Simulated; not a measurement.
Initial-state core-level shifts of neutral livermorium when its valence configuration changes from [Rn] 5f14 6d10 7s2 7p4. Method: Dirac Kohn-Sham, PBE, spin-unpolarised, spherical densities, finite nucleus; open shells are shared between the two j in proportion to 2j + 1; Fermi nuclear charge, rms radius 6.12 fm (estimated from 0.836 A^(1/3) + 0.57 fm); computed with a radial shooting solver on a logarithmic mesh with Libxc functionals. Shifts are changes of the shell-averaged eigenvalues in eV (positive: less bound); the change of the density at the nucleus, which sets a Mossbauer isomer shift, is in e/bohr^3, on a base of 5.052e+07.

valence                     2p       3p       3d       5d  density at nucleus
5f13 6d10 7s2 7p5      -15.123  -16.153  -16.180  -13.052               +2718
5f13.5 6d10 7s2 7p4.5   -7.517   -8.028   -8.041   -6.508               +1344
5f12 6d10 7s2 7p6      -30.597  -32.689  -32.748  -26.244               +5555
5f14 6d10 7s1 7p5       -2.096   -2.102   -2.099   -2.091               -3486
5f13.5 6d9 7s2 7p5.5   -12.332  -12.796  -12.828  -11.097               +2358
5f14 6d9 7s2 7p5        -4.756   -4.714   -4.731   -4.556                +976
5f14 6d8 7s2 7p6        -9.545   -9.454   -9.490   -9.110               +2002
5f13 6d9 7s2 7p6       -19.996  -20.975  -21.022  -17.674               +3770

Timing: 9 timed runs behind this took 0.23 to 0.24 s of wall time each (median 0.23 s), on one thread (processor not recorded).
